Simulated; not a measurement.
Problem. The mean radii <r> (bohr) of the occupied orbitals of an atom or ion are listed with their occupations. All-electron calculation, scalar-relativistic Kohn-Sham, exchange-only r2SCAN, spin-unpolarised, spherical densities, finite nucleus; meta-GGA in the generalised Kohn-Sham scheme; Fermi nuclear charge, rms radius of each element as measured or else 0.836 A^(1/3) + 0.57 fm. Program: a radial shooting solver on a logarithmic mesh with Libxc functionals.

| orbital | occ. | <r> |
|---|---|---|
| 1s | 2 | 0.01033 |
| 2s | 2 | 0.04334 |
| 2p | 6 | 0.04306 |
| 3s | 2 | 0.1128 |
| 3p | 6 | 0.1216 |
| 3d | 10 | 0.1120 |
| 4s | 2 | 0.2409 |
| 4p | 6 | 0.2679 |
| 4d | 10 | 0.2768 |
| 4f | 14 | 0.2640 |
| 5s | 2 | 0.4805 |
| 5p | 6 | 0.5518 |
| 5d | 10 | 0.6253 |
| 6s | 2 | 1.004 |
| 6p | 6 | 1.264 |
| 5f | 14 | 0.7750 |
| 7s | 2 | 2.710 |
| 6d | 7 | 1.991 |

Name the element and its charge.

Solution. Z = 109, meitnerium, charge 0: Mt in [Rn] 5f14 6d7 7s2. The 1s radius gives Z: for a bare nucleus <r> = (2 gamma + 1)/(2Z) with gamma = sqrt(1 - (Z/c)^2), 0.01015 bohr for Z = 109, and screening makes it slightly larger (0.01033 here). The occupations add up to 109, and the charge is Z minus that.

Timing: the run behind this needed 0.16 s of wall time on one thread (processor not recorded).
